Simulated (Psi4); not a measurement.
C2H7AlO, singlet, geometry from GFN2-xTB (such geometries of metal compounds can be far from the true shape). Base run: Psi4 1.11 with CCSD(T)/cc-pVDZ.

Input for Psi4:
```
memory 2 GB

molecule mol {
0 1
Al   -0.537485    0.520755    0.380482
H    -2.048435    0.620966    0.616850
C     0.762295    1.871223    1.057546
H     1.501327    1.429876    1.734443
H     0.266985    2.676165    1.604962
H     1.333831    2.337132    0.247945
O    -0.114477   -0.816681   -0.487025
C     0.222823   -1.957066   -1.223050
H     0.135717   -1.750324   -2.292498
H     1.250610   -2.254978   -1.002738
H    -0.447621   -2.780149   -0.966004
}

set {
  basis cc-pvdz
  reference rhf
  freeze_core true
}

energy('ccsd(t)')
print_variables()
```

The base run was repeated with changes; each row names its change, and settings that it needs were set with it.

```csv
change,ΔE vs base (mEh),MP2 correlation (Eh),basis functions,core-seconds (rough)
base,0.000,-0.53929,95,70
method = fno-ccsd(t),0.000,-0.53929,95,70
method = ccsd,___,-0.53929,95,50
method = mp3,___,-0.53913,95,7
method = mp4,0.918,-0.53929,95,40
method = dlpno-mp2,63.211,-0.53904,95,7
method = mp2,63.126,-0.53913,95,5
method = qcisd(t),-0.487,-0.53929,95,60
```

Problem. Some entries are withheld; supply them.

Solution. 
- method = ccsd, ΔE vs base (mEh): 14.292
- method = mp3, ΔE vs base (mEh): 25.269
